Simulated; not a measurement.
Reactions of H$_{8}$OSSi$_{3}$ (`O[SiH]([SiH3])[SiH2]S`).

Computed with an electronic-structure code on PBE0-D4/def2-TZVP structures; ΔE is electronic, products minus reactants. CCSD(T)/CBS adds triple-zeta CCSD(T) − MP2 to the extrapolated MP2 energy (def2 sets, frozen cores). This one scheme is used for every species. Functionals use def2-TZVPP. For Ge outer-core shells are correlated without core-valence functions, which leaves a few kJ/mol of doubt a bond. Scalar relativity is left out up to krypton. One conformer a species, not always the lowest.

| reaction | CCSD(T)/CBS(def2) (kcal/mol) |
| --- | --- |
| `O[SiH]([SiH3])[SiH2]S` + H₂ → `O[SiH2][SiH2]S` + SiH₄ | -4.3 |
| `O[SiH]([SiH3])[SiH2]S` → `O[SiH2][SiH2]S` + `[SiH2]` | ? |
| `O[SiH]([SiH3])[SiH2]S` + `[OH][AlH2]` → `O[SiH]([SiH3])[O][AlH2]` + `[SiH3]S` | -30.0 |
| `O[SiH]([SiH3])[SiH2]S` + H₂ → `O[SiH2][SiH3]` + `[SiH3]S` | ? |
| `O[SiH]([SiH3])[SiH2]S` + `[OH][AlH2]` → `[AlH2][O][SiH2]S` + `O[SiH2][SiH3]` | ? |
| `O[SiH]([SiH3])[SiH2]S` + `FC(F)([SiH3])Cl` → `O[SiH](F)[SiH2]S` + `FC([SiH3])([SiH3])Cl` | -45.9 |
| `O[SiH]([SiH3])[SiH2]S` → `O[SiH2][SiH3]` + `[SiH]S` | 40.1 |
| `O[SiH]([SiH3])[SiH2]S` + H₂O → `O[SiH2][SiH](O)[SiH3]` + H₂S | -3.8 |
| `O[SiH]([SiH3])[SiH2]S` + `[OH][GeH3]` → `[SiH3][O][GeH3]` + `O[SiH2][SiH2]S` | -23.8 |
| `O[SiH]([SiH3])[SiH2]S` + `C=N[SiH2]N` → `C=N[SiH2]N[SiH3]` + `O[SiH2][SiH2]S` | -12.7 |

(1) Fill in the missing values. (Estimate.)

Largest T1 diagnostic: 0.016, for `[SiH]S`.

## Answers

(1) The calculation gave: `O[SiH]([SiH3])[SiH2]S` → `O[SiH2][SiH2]S` + `[SiH2]`: +56.9 kcal/mol; `O[SiH]([SiH3])[SiH2]S` + H₂ → `O[SiH2][SiH3]` + `[SiH3]S`: -2.9 kcal/mol; `O[SiH]([SiH3])[SiH2]S` + `[OH][AlH2]` → `[AlH2][O][SiH2]S` + `O[SiH2][SiH3]`: -27.9 kcal/mol.

Wall-clock times of runs on species here (2 to 13 atoms): PBE0-D4/def2-TZVPP single point (21 runs), 0.05 to 8 s each; PBE0-D4/def2-TZVP vibrational analysis (18 runs), 0.15 s to 4.5 min each. They ran on 2 to 4 threads of various AMD EPYC, Arm Neoverse and Intel Xeon processors (where recorded). Some hosts were shared, and the program was a development build.
